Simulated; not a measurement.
The hassium ion Hs4+, 104 electrons, occupied as [Rn] 5f14 6d4. All-electron calculation, non-relativistic Kohn-Sham, PBEsol, spin-polarised, spherical densities, point nucleus; open shells are filled with parallel spins first (spin-orbit coupling, left out, can overturn this in heavy ions); relativity is left out, which matters for an element this heavy. Program: a radial shooting solver on a logarithmic mesh with Libxc functionals.

Normalised radial functions P(r) = r R(r), r in bohr:

r,5f up,5f down
0.0007255,0.0000,0.0000
0.0008446,0.0000,0.0000
0.0009754,0.0000,0.0000
0.001136,0.0000,0.0000
0.001311,0.0000,0.0000
0.001527,0.0000,0.0000
0.001777,0.0000,0.0000
0.002053,0.0000,0.0000
0.00239,0.0000,0.0000
0.002782,0.0000,0.0000
0.003213,0.0000,0.0000
0.00374,0.0000,0.0000
0.004354,0.0000,0.0000
0.005029,0.0000,0.0000
0.005854,0.0000,0.0000
0.006761,0.0001,0.0001
0.007871,0.0001,0.0001
0.009163,0.0003,0.0003
0.01058,0.0004,0.0004
0.01232,0.0008,0.0008
0.01434,0.0014,0.0014
0.01656,0.0023,0.0023
0.01928,0.0039,0.0039
0.02245,0.0066,0.0066
0.02592,0.0108,0.0108
0.03018,0.0178,0.0178
0.03485,0.0282,0.0283
0.04057,0.0449,0.0451
0.04723,0.0702,0.0705
0.05455,0.1048,0.1052
0.06351,0.1557,0.1563
0.07393,0.2242,0.2250
0.08538,0.3063,0.3074
0.0994,0.4089,0.4104
0.1148,0.5144,0.5162
0.1336,0.6203,0.6224
0.1556,0.6984,0.7008
0.1797,0.7217,0.7242
0.2092,0.6659,0.6681
0.2435,0.5073,0.5089
0.2812,0.2593,0.2600
0.3274,-0.0861,-0.0866
0.3811,-0.4724,-0.4743
0.4402,-0.8193,-0.8223
0.5124,-1.1031,-1.1069
0.5918,-1.2517,-1.2559
0.6889,-1.2676,-1.2715
0.802,-1.1579,-1.1606
0.9262,-0.9768,-0.9771
1.078,-0.7511,-0.7480
1.255,-0.5308,-0.5247
1.45,-0.3523,-0.3449
1.688,-0.2085,-0.2015
1.965,-0.1111,-0.1058
2.269,-0.0547,-0.0515
2.642,-0.0226,-0.0211
3.051,-0.0085,-0.0078
3.552,-0.0025,-0.0023
4.135,-0.0006,-0.0005
4.775,-0.0001,-0.0001
5.559,0.0000,0.0000

5f up: eigenvalue -101.78 eV, 1 radial node at r = 0.316 bohr, <r> = 0.762 bohr, 90 % of the charge inside 1.16 bohr. 5f down: eigenvalue -101.28 eV, 1 radial node at r = 0.316 bohr, <r> = 0.759 bohr, 90 % of the charge inside 1.15 bohr.

The calculation behind this took 2.5 s of wall time on one thread (processor not recorded).
